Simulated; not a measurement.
All-electron atom: Al in [Ne] 3s2 3p1. Calculated with a radial shooting solver on a logarithmic mesh with Libxc functionals: Dirac Kohn-Sham, PBEsol, spin-unpolarised, spherical densities, point nucleus; open shells are shared between the two j in proportion to 2j + 1.

Normalised radial functions P(r) = r R(r) (large component), r in bohr:

r	3p1/2
0.01078	0.0016
0.01225	0.0020
0.01393	0.0025
0.01583	0.0032
0.01799	0.0041
0.02044	0.0052
0.02324	0.0066
0.02641	0.0083
0.02978	0.0103
0.03384	0.0129
0.03846	0.0161
0.04372	0.0201
0.04969	0.0250
0.05647	0.0309
0.06418	0.0380
0.07295	0.0464
0.08291	0.0563
0.09423	0.0679
0.1071	0.0811
0.1217	0.0959
0.1383	0.1122
0.1572	0.1297
0.1787	0.1478
0.2031	0.1659
0.2308	0.1830
0.2624	0.1978
0.2982	0.2089
0.3389	0.2145
0.3852	0.2131
0.4378	0.2028
0.4976	0.1825
0.5655	0.1512
0.6427	0.1086
0.7305	0.0548
0.8302	-0.0090
0.9436	-0.0811
1.072	-0.1589
1.219	-0.2392
1.385	-0.3187
1.575	-0.3939
1.775	-0.4565
2.018	-0.5099
2.293	-0.5452
2.606	-0.5591
2.962	-0.5503
3.367	-0.5193
3.827	-0.4693
4.349	-0.4054
4.943	-0.3344
5.618	-0.2631
6.385	-0.1970
7.257	-0.1398
8.248	-0.0934
9.374	-0.0581
10.65	-0.0335
12.11	-0.0177

3p1/2: eigenvalue -2.700 eV, 1 radial node at r = 0.816 bohr, <r> = 3.43 bohr, 90 % of the charge inside 5.46 bohr.

Timing: the calculation behind this took 0.09 s on one thread (processor not recorded).
